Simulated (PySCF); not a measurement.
C2H9GaGeO4

C2H9GaGeO4 is a molecule, neutral, singlet. The structure, one conformer, was relaxed in the gas phase by PBE0-D3(BJ)/def2-SVP. No frequency run checks that it is a minimum.

SMILES: [CH3][Ga]([CH3])[O][Ge]([OH])([OH])[OH]

```xyz
17

O    -0.424   -2.119   -1.767
Ge    0.906   -1.090   -1.238
O     2.379   -2.015   -1.520
O     0.772    0.379   -2.208
O     0.863   -0.574    0.418
Ga   -0.363    0.619    1.053
C    -1.995    0.722   -0.021
C     0.252    1.499    2.686
H    -0.219   -3.052   -1.639
H     3.063   -1.772   -0.885
H     0.460    0.190   -3.100
H    -2.832    1.205    0.503
H    -1.768    1.291   -0.937
H    -2.290   -0.291   -0.335
H     0.656    0.750    3.385
H    -0.543    2.069    3.187
H     1.073    2.190    2.437
```
Atom numbers follow the order of the file, from 1.

Shieldings: GIAO PBE0/pcSseg-1. Shifts are against computed references at the same level: C TMS (σ 184.4 ppm), H TMS (σ 31.27 ppm). Core levels by delta-SCF with SCAN, pcX-2 on the ionised atom and pcseg-1 elsewhere, spin-free X2C; from the vacuum level, for chosen atoms.

Task: Give the NMR and core-level values of the distinct atoms.

Result: 
```
      atoms    bonded to  σ (ppm)  δ (ppm)  core level (eV)
         O1   1 Ge + 1 H    285.6        -        1s 538.20
        Ge2          4 O   1339.1        -                -
         O3   1 Ge + 1 H    286.8        -        1s 538.14
         O4   1 Ge + 1 H    279.4        -        1s 538.14
         O5  1 Ga + 1 Ge    194.6        -        1s 536.62
        Ga6    2 C + 1 O   1204.4        -                -
         C7   1 Ga + 3 H    186.5     -2.1        1s 289.84
         C8   1 Ga + 3 H    189.1     -4.7                -
         H9          1 O    29.93     1.34                -
        H10          1 O    29.94     1.32                -
        H11          1 O    29.96     1.31                -
H12 H13 H14          1 C    30.86     0.40                -
H15 H16 H17          1 C    31.12     0.14                -
```

Values are those of this one static structure, with the three H of a rotating XH3 group averaged; atoms that internal rotation interchanges would show their mean in an NMR spectrum.

Task: Which of O1, O3, O4, O5 holds its core electrons tightest, and by how much against the loosest?

Result: O1 (bonded to 1 Ge + 1 H), by 1.58 eV over O5 (bonded to 1 Ga + 1 Ge).

Task: By CAM-B3LYP/def2-SVPD (TDDFT singlets, Tamm-Dancoff triplets, ionisation by delta-SCF), where does absorption start, and what does vertical ionisation take?

Result: The first singlet with intensity lies at 6.68 eV (f 0.170); what lies below it is dark. The lowest singlet lies at 5.87 eV (f 0.000), the strongest of the first 6 at 6.68 eV (f 0.170), the lowest triplet at 5.56 eV; vertical ionisation takes 9.91 eV.

The geometry optimisation stopped short of its threshold. Shieldings and excitations lack spin-orbit coupling, which matters at and next to atoms heavier than Zn.

The 3 runs behind this took 5.3 min in all, one thread each of AMD EPYC 9R45 96-Core on a shared host, launched as `OMP_NUM_THREADS=1 python cluster_run.py task.json out`.
